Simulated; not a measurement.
`[SiH3]CC1[SiH2][SiH2]1` + `OCF` → `FCOC[SiH3]` + `C1[SiH2][SiH2]1`  (substitution at a C–C bond)

Computed with an electronic-structure code on PBE0-D4/def2-TZVP structures; ΔE is electronic, products minus reactants. CBS: MP2 limit from def2 TZ/QZ plus the TZ coupled-cluster correction, frozen cores. DFT in def2-TZVPP. B3LYP here is the variant with VWN-RPA as its local correlation; programs differ in this. Each species was taken in one conformer, which may not be the lowest.

```json
{"level": "B3LYP", "ΔE (kcal/mol)": "8.2"}
{"level": "HF/def2-TZVPP", "ΔE (kcal/mol)": "8.0"}
```

What does CCSD(T)/CBS give? (An estimate is asked.)

The calculation gave: +11.7 kcal/mol. The listed levels differ from it by -3.5, -3.7 kcal/mol.

Largest T1 diagnostic among the species: 0.013.

In def2-TZVPP, CCSD(T) changes the Hartree–Fock value by +3.1 kcal/mol (the triples alone add +0.3 kcal/mol) and MP2 changes it by +5.2 kcal/mol. From PBE to PBE0 (25 % exact exchange), in def2-TZVPP and without D4, ΔE moves by +0.8 kcal/mol.

CCSD(T)/CBS has its own doubt, a few kJ/mol and more with outer-core shells, so smaller differences from it don't rank the levels.

Wall-clock times of runs on species here: PBE0-D4/def2-TZVP vibrational analysis (2 runs), 24 to 73 s each. They ran on 2 threads of AMD EPYC 7B13 (where recorded). Some shared hosts; development build.
